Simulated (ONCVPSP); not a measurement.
# Logarithmic derivatives: lanthanum (La), ONCV

* Element: La (Z = 57)
* Generator: ONCVPSP 4.0.1
* Type: optimised norm-conserving Vanderbilt (ONCV)
* Functional: revPBE
* Relativity: scalar-relativistic
* Frozen core: [Kr] 4d10
* Valence charge: 11
* Reference configuration: 5s2 5p6 5d1 6s1 6p1
* Partial waves: 5s+6s: rc 2.95 bohr, ncon 4, nbas 8, qcut 4.2 1/bohr, 3 projectors, debl 2.7 Ha; 5p+6p: rc 3.25 bohr, ncon 5, nbas 9, qcut 5.4 1/bohr, 2 projectors; 5d: rc 3.50 bohr, ncon 5, nbas 9, qcut 5.1 1/bohr, 2 projectors, debl 0.4 Ha; f scattering state at 0.39 Ha: rc 2.80 bohr, ncon 4, nbas 7, qcut 3.9 1/bohr, 2 projectors, debl 3.8 Ha
* Local potential: polynomial inside 1.80 bohr (lpopt 5, dvloc0 0 Ha)
* Core correction: none

In the f channel the program set the typed energies aside and used -0.199, 3.601 Ha.

The phase is arctan(r·R′/R) of the radial function R(r), unwrapped; energies in Ha, scanned from -3 to 5 Ha. A pole is an energy at which the radial function vanishes at the test radius. The pseudo phase is shifted by a multiple of π to meet the all-electron one at the reference energy, and phase errors are pseudo minus all-electron; the curves can meet again beyond the range given. Levels narrower than the energy grid can be missing from the lists of poles.

Task: For each channel, where are the poles, and over which energies does the pseudopotential scatter like the atom?

Result:

| channel | radius (bohr) | reference energy (Ha) | poles, all-electron | poles, pseudo | unbroken range about the reference energy with phases within 0.05 rad | phase error 1 Ha above the reference energy (rad) |
| --- | --- | --- | --- | --- | --- | --- |
| s | 3.00 | -0.16 | -1.42, 1.44 | -1.42, 1.43, 4.13 | below 4.0 | -0.000 |
| p | 3.30 | -0.07 | -0.80, 1.45, 4.81 | -0.80, 1.43, 3.56 | below 2.2 | -0.002 |
| d | 3.54 | -0.14 | 0.06, 1.93, 4.87 | 0.06, 1.92, 4.45 | below 2.8 | -0.001 |
| f | 2.84 | -0.20 | -0.16, 1.79 | -0.13, 4.47 | -0.2 to -0.2 | +2.294 |

Note: no bound ghost flagged but for a GHOST(-) flag that falls on a real empty level of the atom; GHOST(+) flagged for s at 114.8 eV, f at 497.5 eV.

Phases in the f channel:

```tsv
E (Ha)	all-electron	pseudo
-2.98	1.409	1.437
-2.54	1.394	1.429
-2.10	1.374	1.420
-1.66	1.347	1.409
-1.22	1.305	1.393
-0.78	1.226	1.365
-0.34	0.816	1.194
0.10	-2.034	-1.713
0.54	-3.172	-1.770
0.98	-4.351	-1.813
1.42	-4.607	-1.868
1.86	-4.729	-1.957
2.30	-4.843	-2.146
2.74	-5.088	-2.748
3.18	-6.797	-3.990
3.62	-7.592	-4.451
4.06	-7.734	-4.619
4.50	-7.799	-4.719
4.94	-7.843	-4.808
```

Cost: the ONCVPSP run behind this needed 6.6 s (wall time) on one thread (processor not recorded).
